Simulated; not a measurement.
Dispersion coefficients C6 (hartree bohr^6) between ground-configuration atoms and ions, from the Casimir-Polder integral (3/pi) of alpha_A(iw) alpha_B(iw). Method: non-relativistic Kohn-Sham, exchange-only LDA, spin-polarised, spherical densities, point nucleus; open shells are filled with parallel spins first (spin-orbit coupling, left out, can overturn this in heavy ions); computed with a radial shooting solver on a logarithmic mesh with Libxc functionals. Response by self-consistent Sternheimer equations with the Hartree and adiabatic exchange-only LDA kernel. For heavy and open-shell atoms this level of theory can miss by tens of per cent.

| C6 | Ne+ | V2+ | As+ | Sb+ | Sc2+ | Ca | Cu3+ | S3+ |
|---|---|---|---|---|---|---|---|---|
| Ne+ | 2.581 |  |  |  |  |  |  |  |
| V2+ | 6.263 | 16.15 |  |  |  |  |  |  |
| As+ | 14.36 | 40.04 | 108.6 |  |  |  |  |  |
| Sb+ | 20.57 | 57.71 | 157.4 | 228.7 |  |  |  |  |
| Sc2+ | 6.238 | 16.11 | 39.99 | 57.65 | 16.08 |  |  |  |
| Ca | 41.09 | 132.2 | 403.3 | 603.5 | 133.3 | 2262 |  |  |
| Cu3+ | 3.178 | 7.597 | 17.10 | 24.51 | 7.551 | 48.24 | 3.961 |  |
| S3+ | 5.514 | 14.85 | 38.78 | 55.84 | 14.83 | 132.2 | 6.588 | 14.16 |

Static polarisabilities (bohr^3): Ne+ ([He] 2s2 2p5) 1.454, V2+ ([Ar] 3d3) 5.348, As+ ([Ar] 3d10 4s2 4p2) 17.57, Sb+ ([Kr] 4d10 5s2 5p2) 27.20, Sc2+ ([Ar] 3d1) 5.535, Ca ([Ar] 4s2) 162.9, Cu3+ ([Ar] 3d8) 1.696, S3+ ([Ne] 3s2 3p1) 5.341. The combination rule 2 Ca Cb / ((alpha_b/alpha_a) Ca + (alpha_a/alpha_b) Cb) gives 38.64 for As+-S3+, against 38.78 from the integral.

Cost: 8 timed runs behind this needed 0.22 to 1.1 s of wall time each (median 0.45 s), on one thread (processor not recorded).
